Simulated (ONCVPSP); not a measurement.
**protactinium (Pa), ONCV: configuration errors across variants**

| Property | Result |
| --- | --- |
| Element | protactinium |
| Generator | ONCVPSP 4.0.1 |
| Type | optimised norm-conserving Vanderbilt (ONCV) |
| Functional | PW91 |
| Relativity | fully relativistic |
| Frozen core | [Xe] 4f14 5d10 |
| Valence charge | 13 |
| Reference configuration | 5f2 6s2 6p6 6d1 7s2 |
| Partial waves | 6s+7s: rc 2.10 bohr, ncon 4, nbas 8, qcut 5.3 1/bohr, 2 projectors; 6p: rc 2.35 bohr, ncon 4, nbas 8, qcut 7 1/bohr, 1 projector; 6d: rc 2.60 bohr, ncon 3, nbas 7, qcut 4.2 1/bohr, 2 projectors, debl 0.6 Ha; 5f: rc 1.65 bohr, ncon 3, nbas 7, qcut 10.7 1/bohr, 2 projectors, debl 1.3 Ha |
| Local potential | polynomial inside 1.15 bohr (lpopt 5, dvloc0 4 Ha) |
| Core correction | polynomial model core, fcfact 0.4 |

Open shells are filled in proportion to 2j + 1.

All-electron excitation energies from the reference (eV): (1) 5f2 6s2 6p6 6d1 7s1 6.643; (2) 5f2 6s2 6p6 6d1 7s0 18.501; (3) 5f2 6s2 6p5 6d1 7s2 27.413.

A true bound ghost makes a file unfit for plane-wave use even where its test errors are small: the radial tests pick states by their node count and pass the ghost by.

Errors AE − PS in meV (a dash: test not solved or not reliable):

```
    change   (1)   (2)   (3)   bound ghosts  GHOST(+) flags above zero
      base  -0.1  -1.4  -8.2  s, p3/2, p1/2                 d5/2, d3/2
f: rc 1.18   0.0  -1.2  -8.6  s, p3/2, p1/2                 d5/2, d3/2
f: rc 1.38  -0.1  -1.3  -8.4  s, p3/2, p1/2                 d5/2, d3/2
 f: rc 1.6  -0.1  -1.3  -8.2  s, p3/2, p1/2                 d5/2, d3/2
f: rc 1.78  -0.1  -1.4  -8.1  s, p3/2, p1/2                 d5/2, d3/2
 f: rc 2.2  -0.1  -1.8  -8.8  s, p3/2, p1/2                 d5/2, d3/2
f: rc 2.32  -0.2  -2.0  -9.4  s, p3/2, p1/2                 d5/2, d3/2
```

Give the same row for: f: rc 2.04.

-0.1, -1.6, -8.2; bound ghosts: s, p3/2, p1/2; GHOST(+) flags above zero: d5/2, d3/2.

Run times: 8 timed runs behind this took 9.4 to 9.7 s of wall time each (median 9.5 s), on one thread (processor not recorded).
